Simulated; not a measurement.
Db III, configuration [Rn] 5f14 6d2 7s1 (the NIST ground configuration). Calculated with a radial shooting solver on a logarithmic mesh with Libxc functionals: Dirac Kohn-Sham, BLYP, spin-unpolarised, spherical densities, finite nucleus; open shells are shared between the two j in proportion to 2j + 1; Fermi nuclear charge, rms radius 5.96 fm (estimated from 0.836 A^(1/3) + 0.57 fm).

Unscreened Slater integrals over Kohn-Sham orbitals (hartree). Large and small components are both included. Empty in this configuration: 7p1/2.

\begin{tabular}{lr}
integral & value \\ \hline
F0(6d5/2,6d5/2) & 0.40532 \\
F2(6d5/2,6d5/2) & 0.21411 \\
F4(6d5/2,6d5/2) & 0.14186 \\
F0(6d5/2,6d3/2) & 0.41716 \\
F2(6d5/2,6d3/2) & 0.21973 \\
G2(6d5/2,6d3/2) & 0.21893 \\
G4(6d5/2,6d3/2) & 0.14517 \\
F0(6d5/2,7s1/2) & 0.35394 \\
G2(6d5/2,7s1/2) & 0.14341 \\
F0(6d5/2,5f7/2) & 0.51063 \\
F2(6d5/2,5f7/2) & 0.14521 \\
F4(6d5/2,5f7/2) & 0.071789 \\
G1(6d5/2,5f7/2) & 0.061864 \\
G3(6d5/2,5f7/2) & 0.050137 \\
G5(6d5/2,5f7/2) & 0.038829 \\
F0(6d5/2,7p1/2) & 0.31477 \\
G3(6d5/2,7p1/2) & 0.083984 \\
F0(6d3/2,6d3/2) & 0.43033 \\
F2(6d3/2,6d3/2) & 0.22731 \\
F0(6d3/2,7s1/2) & 0.36059 \\
G2(6d3/2,7s1/2) & 0.13237 \\
F0(6d3/2,5f7/2) & 0.53864 \\
F2(6d3/2,5f7/2) & 0.16342 \\
G3(6d3/2,5f7/2) & 0.060750 \\
G5(6d3/2,5f7/2) & 0.046671 \\
F0(6d3/2,7p1/2) & 0.31913 \\
G1(6d3/2,7p1/2) & 0.10579 \\
F0(7s1/2,7s1/2) & 0.32459 \\
F0(7s1/2,5f7/2) & 0.41078 \\
G3(7s1/2,5f7/2) & 0.021075 \\
F0(7s1/2,7p1/2) & 0.29586 \\
G1(7s1/2,7p1/2) & 0.19672 \\
F0(5f7/2,5f7/2) & 0.99461 \\
F2(5f7/2,5f7/2) & 0.49730 \\
F4(5f7/2,5f7/2) & 0.32699 \\
F6(5f7/2,5f7/2) & 0.24111 \\
F0(5f7/2,7p1/2) & 0.35251 \\
G4(5f7/2,7p1/2) & 0.014111 \\
F0(7p1/2,7p1/2) & 0.27509 \\
\end{tabular}

Timing: the calculation behind this took 0.26 s of wall time on one thread of Intel Xeon Platinum 8488C. The host was shared with other jobs, which can slow a run.
